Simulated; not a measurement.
trans-[Ni(NH3)2(en)2]2+ (C4H22N6Ni²⁺), 33 atoms. Hardware: 8 threads of Arm Neoverse V1 on a shared host.

Correlated methods freeze 15 core orbitals; core or outer-core shells of Ni are correlated, in sets that lack core-valence functions.

**Question.** How many basis functions does each of these runs have, and roughly what does it cost? PBE-D4/def2-SVP, charge 2 triplet, energy, from earlier orbitals; PBE0-D4/def2-SVP, charge 2 triplet, energy, from earlier orbitals; PBE0-D4/def2-TZVP, charge 3 quartet at the geometry of the charge 2 triplet, energy; r2SCAN-D4/def2-TZVP, charge 2 triplet, energy, from earlier orbitals; PBE-D4/def2-TZVP, charge 2 triplet, energy and forces, from earlier orbitals; r2SCAN-D4/def2-TZVP, charge 3 quartet at the geometry of the charge 2 triplet, energy, from earlier orbitals; MP2/def2-SVP, charge 2 triplet, energy, from earlier orbitals; BLYP-D4/def2-TZVP, charge 2 triplet, energy and forces, from earlier orbitals; PBE-D4/def2-TZVP, charge 2 singlet, energy, from earlier orbitals; PBE0-D4/def2-TZVP, charge 2 triplet, energy, from earlier orbitals; r2SCAN-D4/def2-TZVP, charge 2 singlet, energy, from earlier orbitals; MP2/def2-SVP, charge 2 singlet, energy, from earlier orbitals.

**Answer.** Other jobs shared the machine, so times can vary by a factor of up to 3. A dash marks memory too small to be measured apart from the calling script's.

```tsv
run	functions	fitting or Cholesky vectors	wall time	peak host memory (GiB)
PBE-D4/def2-TZVP, charge 2 singlet, energy, from earlier orbitals	487	3065	8 s	1.4
PBE-D4/def2-SVP, charge 2 triplet, energy, from earlier orbitals	281	3332	8.5 s	–
MP2/def2-SVP, charge 2 singlet, energy, from earlier orbitals	281	2932	9.5 s	1.2
r2SCAN-D4/def2-TZVP, charge 2 singlet, energy, from earlier orbitals	487	3065	14 s	1.5
PBE0-D4/def2-SVP, charge 2 triplet, energy, from earlier orbitals	281	2928	16 s	1.7
BLYP-D4/def2-TZVP, charge 2 triplet, energy and forces, from earlier orbitals	487	3065	17 s	1.7
PBE-D4/def2-TZVP, charge 2 triplet, energy and forces, from earlier orbitals	487	3065	18 s	1.7
MP2/def2-SVP, charge 2 triplet, energy, from earlier orbitals	281	2928	22 s	1.7
r2SCAN-D4/def2-TZVP, charge 2 triplet, energy, from earlier orbitals	487	3065	31 s	1.9
PBE0-D4/def2-TZVP, charge 2 triplet, energy, from earlier orbitals	487	3156	53 s	5.2
r2SCAN-D4/def2-TZVP, charge 3 quartet at the geometry of the charge 2 triplet, energy, from earlier orbitals	487	3065	90 s	4.4
PBE0-D4/def2-TZVP, charge 3 quartet at the geometry of the charge 2 triplet, energy	487	3156	4.6 min	6.6
```
